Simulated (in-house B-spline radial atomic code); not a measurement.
# RPA and G0W0 on r2SCAN: Cn⁶⁺

Configuration [Rn] 5f14 6d5 7s1, highest spin, mean-field start r2SCAN. Computed with an all-electron radial atomic-structure program (B-spline basis): all electrons, scalar-relativistic (spin-free one-electron X2C), finite nucleus, each spin shell either full or empty, empty states to l = 9 with an (l + 1/2)⁻⁴ tail; G0W0 by contour deformation at full frequency.

The configuration is carried over from the isoelectronic series.

Without the two-electron picture change, the correlation of inner shells comes somewhat too large for so heavy an element.

Command:
```bash
python run_gw.py task.json out
```
Settings (radii: box in bohr, nucleus in fm):
```
Z                        112
electrons                106
configuration            [Rn] 5f14 6d5 7s1
hamiltonian              x2c
method                   r2scan
lmax                     9
rms_radius               6.07159
spin_polarised           True
box_radius               9.29
intervals                65
ion_configuration        [Rn] 5f14 6d5
```

Cost of the run: 37 s on 1 thread of Arm Neoverse N1 (shared host).

Energies (hartree):

| term | value |
| --- | --- |
| mean-field total | -47015.01571 |
| Hartree-Fock functional on these orbitals | -47001.31563 |
| direct second order | -11.672 |
| second-order exchange | 2.8162 |
| SOSEX correction | 2.6851 |

(1) What is the RPA correlation energy, and what remains with SOSEX?

Quasi-particle levels (eV):

```tsv
level	occupied	mean field	Σx - vxc	Σc	QP weight	G0W0
7s up	yes	-75.81	-4.16	?	?	?
6d up	yes	-84.39	-7.01	-0.52	0.965	-91.91
6p down	yes	-141.17	-8.69	-0.36	0.953	-150.21
6d down	no	-77.70	8.64	-3.43	0.965	-72.48
```

G0W0 = mean field + (Σx - vxc) + Σc, with Σc (partial-wave tail included) taken at the quasi-particle energy. Only the outer levels were computed. Levels of low weight are left out.

(2) Where does G0W0 put 7s up?

(3) What does it cost to remove one electron (to [Rn] 5f14 6d5) by differences of total energies, each species on its own start (correlation terms add to the Hartree-Fock functional)?

Results:

(1) RPA gives -10.39 hartree (-2.67 eV per electron); RPA + SOSEX gives -7.7051, and the second-order doubles -8.8561 hartree (no singles). RPA lacks exchange-type terms and so overcorrelates at short range.

(2) At -81.72 eV, with Σc = -1.75 eV and a quasi-particle weight of 0.974.

(3) r2SCAN 81.06 eV, Hartree-Fock functional 79.53 eV, + RPA 81.40 eV, + RPA + SOSEX 80.86 eV, + second order 82.00 eV.
